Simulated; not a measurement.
Input (PBE/def2-TZVP):

Input:
```yaml
crystal:
  periodic: [false, false, false]
  atoms:
    - {symbol: C, position_ang: [-0.01842575, -0.01201890, -1.11898932]}
    - {symbol: C, position_ang: [0.00331066, 0.00215950, 0.20105489]}
    - {symbol: H, position_ang: [0.85046000, 0.27258854, -1.70682953]}
    - {symbol: H, position_ang: [-0.90609165, -0.30887639, -1.67165997]}
    - {symbol: C, position_ang: [0.02438704, 0.01590737, 1.48101601]}
basis:
  gaussian:
    orbitals: def2-TZVP
hamiltonian:
  xc: {name: PBE}
relax: {f_tol: 0.003, max_steps: 100}
```

Output:

```
Functional definition: PBE
integrals: 0.02 GiB planned
628 factors; their error is unknown
mean field: 0.22 GiB planned
mean field evaluation 1: about -3129.4776 eV, gradient 4.7e1 eV
mean field evaluation 2: about -3124.8208 eV, gradient 6.0e1 eV
mean field evaluation 4: about -3135.1489 eV, gradient 6.4e0 eV
mean field evaluation 8: about -3135.2322 eV, gradient 4.3e-1 eV
mean field evaluation 16: about -3135.2325 eV, gradient 1.3e-5 eV
mean field -3135.23249973 eV, -115.2176692280 hartree, gradient 2.6e-6 eV, S^2 0.000000; 0 other end points of the search recorded, 0 dependent functions left out
the calculation of the forces begins
reference -3135.23253102 eV, -115.2176703782 hartree; 10, 10 occupied and 95, 95 virtual orbitals, 628 factors
relax step   1: F+E_penalty+E_count = -3135.23249973 eV  Δ(F+E_penalty+E_count) = +0.000e0 eV  max|allowed force component| = 8.318e-1 eV/Å  Δτ_max = 0.0000 Å  (29 SCF iters, accepted)
these checks for a lower state are left out or cut short: starts, cluster_reference, orbital_swaps, neighbouring_geometries, increment
integrals: 0.02 GiB planned
628 factors; their error is unknown
mean field: 0.22 GiB planned
mean field -3135.24310196 eV, -115.2180588528 hartree, gradient 2.2e-5 eV, S^2 0.000000; 0 other end points of the search recorded, 0 dependent functions left out
the calculation of the forces begins
reference -3135.24313329 eV, -115.2180600043 hartree; 10, 10 occupied and 95, 95 virtual orbitals, 628 factors
relax step   2: F+E_penalty+E_count = -3135.24310196 eV  Δ(F+E_penalty+E_count) = -1.060e-2 eV  max|allowed force component| = 1.779e-1 eV/Å  Δτ_max = 0.0141 Å  (34 SCF iters, accepted)
these checks for a lower state are left out or cut short: starts, cluster_reference, orbital_swaps, neighbouring_geometries, increment
integrals: 0.02 GiB planned
628 factors; their error is unknown
mean field: 0.22 GiB planned
mean field evaluation 32: about -3135.2437 eV, gradient 2.1e-5 eV
mean field -3135.24374238 eV, -115.2180823878 hartree, gradient 2.1e-5 eV, S^2 0.000000; 0 other end points of the search recorded, 0 dependent functions left out
the calculation of the forces begins
reference -3135.24377373 eV, -115.2180835401 hartree; 10, 10 occupied and 95, 95 virtual orbitals, 628 factors
relax step   3: F+E_penalty+E_count = -3135.24374238 eV  Δ(F+E_penalty+E_count) = -6.404e-4 eV  max|allowed force component| = 3.992e-3 eV/Å  Δτ_max = 0.0041 Å  (34 SCF iters, accepted)
these checks for a lower state are left out or cut short: starts, cluster_reference, orbital_swaps, neighbouring_geometries, increment
integrals: 0.02 GiB planned
628 factors; their error is unknown
mean field: 0.22 GiB planned
mean field -3135.24374277 eV, -115.2180824022 hartree, gradient 2.1e-5 eV, S^2 0.000000; 0 other end points of the search recorded, 0 dependent functions left out
the calculation of the forces begins
reference -3135.24377412 eV, -115.2180835544 hartree; 10, 10 occupied and 95, 95 virtual orbitals, 628 factors
relax step   4: F+E_penalty+E_count = -3135.24374277 eV  Δ(F+E_penalty+E_count) = -3.901e-7 eV  max|allowed force component| = 1.253e-3 eV/Å  Δτ_max = 0.0001 Å  (35 SCF iters, accepted)
integrals: 0.02 GiB planned
628 factors; their error is unknown
mean field: 0.22 GiB planned
mean field evaluation 64: about -3135.2437 eV, gradient 3.3e-6 eV
mean field -3135.24374277 eV, -115.2180824022 hartree, gradient 2.1e-5 eV, S^2 0.000000; 1 other end points of the search recorded, 0 dependent functions left out
the calculation of the forces begins
reference -3135.24377412 eV, -115.2180835544 hartree; 10, 10 occupied and 95, 95 virtual orbitals, 628 factors
Total energy: -3135.24377412 eV, -115.2180835544 hartree
Atom 0 at    -0.018490    -0.012061    -1.122921 Å, force     0.000021     0.000013     0.001253 eV/Å
Atom 1 at     0.003408     0.002223     0.206986 Å, force    -0.000006    -0.000004    -0.000374 eV/Å
Atom 2 at     0.857380     0.274826    -1.717119 Å, force    -0.000163    -0.000056    -0.000445 eV/Å
Atom 3 at    -0.913346    -0.311331    -1.681666 Å, force     0.000148     0.000047    -0.000451 eV/Å
Atom 4 at     0.024688     0.016104     1.499312 Å, force     0.000000     0.000000     0.000017 eV/Å
Dipole moment:    -0.014986    -0.009775    -0.910091 e Å
```
